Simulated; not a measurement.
The numbers below are computed, except where a source is named.
Rn II, configuration [Hg] 6p4.75 7p0.25 (fractional occupations, a model configuration). Level of theory: Dirac Kohn-Sham, PBEsol, spin-unpolarised, spherical densities, finite nucleus; open shells fill j = l - 1/2 first; Fermi nuclear charge, rms radius 5.6915 fm (a radial shooting solver on a logarithmic mesh with Libxc functionals). Some entries of the table are withheld. Estimate them.

orbital,occ.,eigenvalue (hartree),<r^2> (bohr^2)
1s1/2,2,(1),0.0003156
2s1/2,2,-657.7804,0.004700
2p1/2,2,-633.3009,0.003279
2p3/2,4,-532.2777,0.004453
3s1/2,2,-161.5746,0.03041
3p1/2,2,-150.3769,0.02748
3p3/2,4,-127.5309,0.03372
3d3/2,4,-109.1978,0.02554
3d5/2,6,-104.4125,0.02722
4s1/2,2,-38.78331,0.1437
4p1/2,2,-33.83310,(2)
4p3/2,4,-28.08699,(3)
4d3/2,4,-20.03730,0.1778
4d5/2,6,-18.96650,0.1876
4f5/2,6,-8.45520,0.1937
4f7/2,8,-8.19640,0.1992
5s1/2,2,-7.75112,0.6629
5p1/2,2,-5.95319,0.7403
5p3/2,4,-4.74856,0.9021
5d3/2,4,(4),1.278
5d5/2,6,(5),1.364
6s1/2,2,-1.16114,3.779
6p1/2,2,-0.72724,5.155
6p3/2,2.75,-0.57845,6.587
7p1/2,0.25,-0.15175,42.79
7p3/2,0,-0.13592,51.77

Answer. 
(1) 1s1/2 eigenvalue (hartree): -3613.671
(2) 4p1/2 <r^2> (bohr^2): 0.1447
(3) 4p3/2 <r^2> (bohr^2): 0.1743
(4) 5d3/2 eigenvalue (hartree): -2.16651
(5) 5d5/2 eigenvalue (hartree): -2.00351

The run behind this took 0.15 s of wall time on one thread (processor not recorded).
